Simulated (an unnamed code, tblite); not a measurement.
Forces on TaS(NMe2)3 (C₆H₁₈N₃STa) at its PBE-D4/def2-SVP geometry. Charge 0, multiplicity 1.

In the def2 sets Ta takes a core potential; there is no spin–orbit coupling. The xTB rows come from tblite. Single mean-field runs in def2-TZVP are fitted with def2-universal-jkfit.

GFN2-xTB (tblite), largest force 1.40 eV/Å:

```xyz
29
positions Å, forces eV/Å
Ta    0.535   -0.076   -0.716   -0.830    0.109    1.123
S     1.844   -0.254   -2.486    0.508   -0.070   -0.685
N    -0.260   -1.849   -0.226   -0.031   -0.176   -0.032
C    -1.502   -1.938    0.521   -0.189   -0.157    0.093
C     0.257   -3.152   -0.620   -0.177   -0.280    0.061
H    -2.306   -2.438   -0.071    0.418    0.175    0.227
H    -1.879   -0.932    0.802    0.329   -0.484   -0.228
H    -1.374   -2.523    1.464   -0.008    0.223   -0.461
H     1.193   -3.040   -1.199   -0.429    0.068    0.288
H     0.470   -3.787    0.273   -0.107    0.324   -0.391
H    -0.477   -3.706   -1.253    0.297    0.276    0.297
N    -0.973    1.196   -1.066   -0.084    0.119   -0.100
C    -1.646    1.888    0.019   -0.175    0.187    0.068
C    -1.467    1.588   -2.378   -0.230    0.250   -0.041
H    -1.521    2.995   -0.055   -0.055   -0.500   -0.051
H    -1.244    1.579    1.007   -0.118    0.072   -0.610
H    -2.743    1.679    0.023    0.499    0.088   -0.075
H    -0.918    1.053   -3.176   -0.194    0.178    0.450
H    -2.554    1.357   -2.485    0.504    0.089    0.085
H    -1.342    2.684   -2.549   -0.050   -0.485    0.121
N     1.553    0.604    0.870    0.158    0.060    0.055
C     2.802    1.350    0.818    0.177    0.067    0.287
C     1.119    0.324    2.228    0.063    0.016    0.273
H     2.702    2.340    1.323    0.008   -0.467   -0.229
H     3.108    1.523   -0.231   -0.247   -0.128    0.446
H     3.626    0.798    1.331   -0.400    0.222   -0.211
H     0.169   -0.250    2.240    0.518    0.312   -0.166
H     1.876   -0.278    2.787   -0.280    0.305   -0.291
H     0.952    1.264    2.807    0.127   -0.393   -0.302
```

PBE-D4/def2-TZVP (unnamed code), largest force 0.35 eV/Å:

```
Ta -0.009 0.001 0.003
S -0.070 0.008 0.099
N 0.059 0.115 -0.028
C -0.285 -0.051 0.161
C 0.107 -0.296 -0.081
H 0.219 0.122 0.133
H 0.106 -0.251 -0.090
H -0.007 0.138 -0.242
H -0.264 -0.012 0.160
H -0.062 0.176 -0.207
H 0.170 0.156 0.162
N 0.100 -0.089 0.028
C -0.167 0.178 0.226
C -0.122 0.094 -0.297
H -0.020 -0.282 -0.002
H -0.085 0.076 -0.264
H 0.274 0.039 -0.025
H -0.140 0.143 0.237
H 0.270 0.050 0.052
H -0.023 -0.273 0.065
N -0.067 -0.033 -0.126
C 0.281 0.168 0.005
C -0.066 -0.055 0.337
H 0.002 -0.255 -0.120
H -0.101 -0.062 0.289
H -0.223 0.122 -0.125
H 0.252 0.140 -0.024
H -0.180 0.153 -0.159
H 0.050 -0.219 -0.166
```

PBE0-D4/def2-TZVP (unnamed code), largest force 0.62 eV/Å:

```
Ta -0.004 0.002 -0.009
S -0.365 0.048 0.497
N 0.051 0.155 -0.048
C -0.236 -0.079 0.129
C 0.065 -0.257 -0.052
H 0.424 0.250 0.262
H 0.191 -0.467 -0.156
H -0.020 0.283 -0.469
H -0.477 -0.035 0.292
H -0.112 0.342 -0.411
H 0.340 0.307 0.311
N 0.139 -0.096 0.049
C -0.158 0.166 0.163
C -0.122 0.096 -0.233
H -0.035 -0.556 0.007
H -0.166 0.141 -0.480
H 0.541 0.074 -0.034
H -0.264 0.264 0.420
H 0.531 0.094 0.089
H -0.039 -0.538 0.120
N -0.085 -0.066 -0.147
C 0.232 0.140 0.036
C -0.023 -0.030 0.297
H 0.009 -0.493 -0.243
H -0.172 -0.103 0.527
H -0.433 0.239 -0.252
H 0.460 0.261 -0.032
H -0.360 0.293 -0.312
H 0.088 -0.436 -0.320
```

Wall times with 29 atoms in the input: PBE0-D4/def2-TZVP single point in the unnamed code, 11 s on one NVIDIA H100 GPU, with 2 threads; PBE-D4/def2-TZVP single point in the unnamed code, 15 s on one NVIDIA H100 GPU, with 2 threads. They ran on 2 threads of AMD EPYC 7R13, plus one NVIDIA H100 GPU. Each time covers all that its run computed. The hosts and some GPUs were shared, so the times are rough. The unnamed code was a development build.
